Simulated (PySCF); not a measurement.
These 2 structures share the formula C2H7InO. Method: PBE0-D3(BJ)/def2-SVP geometry optimisation, gas phase, def2 core potentials past Kr in PySCF 2.14.0. Energies are electronic, without zero-point or thermal terms, for one conformer each. No frequencies were run at this level. Point groups hold within 0.08 Å.

Question: Rank from lowest to highest electronic energy at this level (kcal/mol).
A. `[CH3][In]([CH3])[OH]` (InMe2(OH))
B. `[H][In]([H])[O]CC` (InH2(OEt))

Answer: A (0.0), B (16.0).

```json
{"SMILES": "[CH3][In]([CH3])[OH]", "E (Eh)": "-345.48548", "E rel (kcal/mol)": "0.0", "dipole (D)": "2.29", "point group": "–", "A, B, C (MHz)": "5148, 3806, 2251"}
{"SMILES": "[H][In]([H])[O]CC", "E (Eh)": "-345.46003", "E rel (kcal/mol)": "16.0", "dipole (D)": "1.54", "point group": "Cs", "A, B, C (MHz)": "11312, 1906, 1665"}
```

Question: How do the relative energies change in single points at KT2/pcSseg-1 (def2-TZVP on In) (no added dispersion term) on the same geometries?

Answer: 
```tsv
SMILES	PBE0-D3(BJ)/def2-SVP (kcal/mol)	KT2/pcSseg-1 (def2-TZVP on In) (kcal/mol)	shift
[CH3][In]([CH3])[OH]	0.0	0.0	0.0
[H][In]([H])[O]CC	16.0	20.6	+4.6
```

Each column counts from its own lowest isomer. The order is unchanged; the largest shift is 4.6 kcal/mol.

Wall times with 11 atoms in the input: KT2/pcSseg-1 In:def2-TZVP NMR shielding (2 runs), 12 to 13 s each; PBE0-D3(BJ)/def2-SVP geometry optimisation (2 runs), 22 s each. They ran on one thread (processor not recorded). This isn't a like-for-like benchmark.
